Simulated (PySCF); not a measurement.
# Calculated properties of `C(F)(F)(F)SC(F)(F)F`

Compound: C2F6S.
Z-matrix (Å and degrees, GFN2-xTB geometry), rows numbered from 1:
```
F 
C   1  1.3245
F   2  1.3210  1  108.64
F   2  1.3244  1  108.08  3  -117.44
S   2  1.8513  1  111.61  3   119.50
C   5  1.8511  2   97.62  1    47.56
F   6  1.3244  5  111.61  2   -72.81
F   6  1.3246  5  111.56  2    48.21
F   6  1.3211  5  108.40  2   167.86
```

Structural features include: sulfide, CF3 group and C–F bond.

From GFN2-xTB geometry:

* Point group of the GFN2-xTB geometry: C2
* Rotational constants A, B, C of the GFN2-xTB geometry: 2.559, 0.975, 0.934 GHz

PBE0/def2-SVPD ground state and vertical TDDFT (core frozen in the response) (PySCF):

- Dipole moment: 0.69 D
- HOMO energy: -8.71 eV
- LUMO energy: -1.15 eV
- HOMO–LUMO gap: 7.56 eV
- Lowest singlet excitation: 5.61 eV (221 nm, f = 0.000)
- Strongest line among the 8 lowest singlet transitions: S3 at 8.27 eV (150 nm, f = 0.083)
- Lowest triplet excitation (Tamm–Dancoff): 4.97 eV
- Static isotropic polarisability: 51.6 au
- Electronic spatial extent ⟨r²⟩ about the centre of nuclear charge: 1195 bohr²

Monoisotopic mass from the formula: 169.9625 u.

In wavenumbers S1 is 45300 cm⁻¹ (1 eV = 8065.54 cm⁻¹). In atomic units the dipole is 0.27 e·bohr (1 au = 2.5417 D). The largest Löwdin shares of the LUMO are 0.55 on S5, 0.14 on C2 and 0.14 on C6. The principal polarisabilities are 45.0, 50.0 and 59.8 au; their mean is the isotropic value. With B = h/(8π²I), that is 505.379 GHz u Å² over I, the principal moments of inertia are 197.5, 518.3 and 541.2 u Å² (most abundant isotopes); the inertial defect Ic − Ia − Ib is -174.6 u Å² (zero for a rigid planar frame, negative otherwise). The vertical singlet–triplet gap S1 − T1 is 0.64 eV (TDDFT singlet less Tamm–Dancoff triplet; S1: HOMO→LUMO, weight 0.99; T1: HOMO→LUMO, weight 0.98). S1 lies 1.95 eV below the HOMO–LUMO gap; its leading configuration is HOMO→LUMO, weight 0.99. A dipole of 0.69 D is allowed in C2, and pure rotational transitions are dipole-allowed.

Geometry: GFN2-xTB; no solvent, vibrations or thermal averaging.

Timing: the TDDFT PBE0/def2-SVPD run behind this (9 atoms in its input) took 26 s on one thread (processor not recorded).
